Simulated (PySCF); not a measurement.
## How methods differ on the ionisation energy of Bh⁶²⁺

Bh⁶²⁺ [Kr] 4d9 (2D) → Bh⁶³⁺ [Kr] 4d8 (3F), as a difference of total energies. Computed with PySCF 2.14 in an uncontracted even-tempered set (18 s from 9.8 bohr⁻², ratio 2.5; 14 p from 13 bohr⁻², ratio 2.5; 8 d from 13 bohr⁻², ratio 2.5; 4 f from 61 bohr⁻², ratio 2.7; 3 g from 91 bohr⁻², ratio 2.7), with the spin-free X2C one-electron Hamiltonian (Gaussian nucleus). The calculations carry no spin-orbit coupling.

| method | ionisation energy (eV) |
| --- | --- |
| UHF | 4350.1 |
| TPSS | 4350.7 |
| B3LYP | 4351.4 |

Spin-orbit coupling is strong in these open shells (close to jj coupling). The scalar numbers leave it out and a first-order estimate fails, so it can dominate the gap to the real levels.

Breit and QED terms and the two-electron picture change are absent.

For comparison: 4301 ± 15 eV (theoretical estimate listed by NIST; NIST Atomic Spectra Database, ionization energies).
